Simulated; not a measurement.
Er43+, configuration [Ar] 3d5 4p2 (not the ground configuration). Calculated with a radial shooting solver on a logarithmic mesh with Libxc functionals: non-relativistic Kohn-Sham, revPBE, spin-polarised, spherical densities, point nucleus; open shells are filled with parallel spins first (spin-orbit coupling, left out, can overturn this in heavy ions); relativity is left out, which matters for an element this heavy.

Unscreened Slater integrals over Kohn-Sham orbitals (eV). They are taken over the spin-up orbitals. Empty in this configuration: 4s.

F0(4p,4p): 55.820
F2(4p,4p): 29.020
F0(4p,3d): 70.684
F2(4p,3d): 20.646
G1(4p,3d): 6.6420
G3(4p,3d): 6.7540
F0(4p,3p): 68.950
F2(4p,3p): 22.528
G0(4p,3p): 6.0068
G2(4p,3p): 7.2910
F0(4p,3s): 68.097
G1(4p,3s): 5.9888
F0(4p,4s): 55.391
G1(4p,4s): 37.048
F0(3d,3d): 128.84
F2(3d,3d): 66.626
F4(3d,3d): 43.102
F0(3d,3p): 117.86
F2(3d,3p): 56.417
G1(3d,3p): 58.845
G3(3d,3p): 39.710
F0(3d,3s): 114.12
G2(3d,3s): 41.947
F0(3d,4s): 69.486
G2(3d,4s): 6.2838
F0(3p,3p): 111.41
F2(3p,3p): 56.205
F0(3p,3s): 108.29
G1(3p,3s): 69.346
F0(3p,4s): 67.852
G1(3p,4s): 7.0519
F0(3s,3s): 105.76
F0(3s,4s): 67.144
G0(3s,4s): 5.3099
F0(4s,4s): 55.018

Derived for the open shells (J is the average intra-shell exchange parameter used in DFT+U). 3d: Racah B = F2/49 - 5 F4/441 = 0.8710 eV, C = 35 F4/441 = 3.421 eV, C/B = 3.93, F4/F2 = 0.647, J = (F2 + F4)/14 = 7.838 eV. 4p: J = F2/5 = 5.804 eV.

Time and hardware: the calculation behind this needed 0.17 s on one thread (processor not recorded).
